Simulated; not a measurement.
Reaction (ligand exchange at the Si–N bond): `N[SiH2]CO` + H₂S → `OC[SiH2]S` + NH₃

Program: an electronic-structure code. Geometries: PBE0-D4/def2-TZVP. ΔE: electronic, gas phase. CCSD(T)/CBS is the MP2 limit (def2-TZVPP, def2-QZVPP) plus CCSD(T) − MP2 in def2-TZVPP, frozen cores. This one scheme is used for every species. Functionals use def2-TZVPP. B3LYP here is the variant with VWN-RPA as its local correlation; programs differ in this. Each species was taken in one conformer, which may not be the lowest.

Problem. Is it downhill or uphill in electronic energy at CCSD(T)/CBS, and by how much? (An estimate is asked.)

Solution. The calculation gave: Downhill: ΔE = -12.1 kJ/mol.

Problem. What do these levels give: PBE-D4, revPBE-D4, r2SCAN-D4, B3LYP-D4, BHLYP-D4, ωB97X-V, ωB97M-V, B2PLYP, revPBE, CAM-B3LYP, RPA@PBE/def2-TZVPP, MP2/CBS(def2)? (Best estimate.)

Solution. Computed: PBE-D4 -14.8, revPBE-D4 -15.5, r2SCAN-D4 -11.8, B3LYP-D4 -9.2, BHLYP-D4 -9.2, ωB97X-V -10.0, ωB97M-V -9.0, B2PLYP -8.4, revPBE -16.3, CAM-B3LYP -3.0, RPA@PBE/def2-TZVPP -7.5, MP2/CBS(def2) -15.1 kJ/mol.

Largest T1 diagnostic among the species: 0.011.

Leaving LDA and LC-ωPBE aside and taking each functional with its dispersion term where it has one, the values, not all of them listed here, spread over 11.0 kJ/mol, from revPBE-D4 to CAM-B3LYP-D4. LDA lies +8.9 kJ/mol from PBE without D4. At CCSD(T), def2-SVP lies +5.2 kJ/mol from the extrapolated value and def2-TZVPP +2.8 kJ/mol.

Wall times of runs on species here (3 to 11 atoms): revPBE-D4/def2-TZVPP single point (4 runs), 0.15 to 2.8 s each; LC-wPBE/def2-TZVPP single point (3 runs), 0.75 to 3.8 s each; wB97M-V/def2-TZVPP single point (4 runs), 0.7 to 17 s each; PBE0-D4/def2-TZVP vibrational analysis (4 runs), 2.9 s to 3.1 min each. They ran on 2 to 4 threads of AMD EPYC 7R13 or Arm Neoverse V1 (where recorded). Some hosts were shared, and the program was a development build.
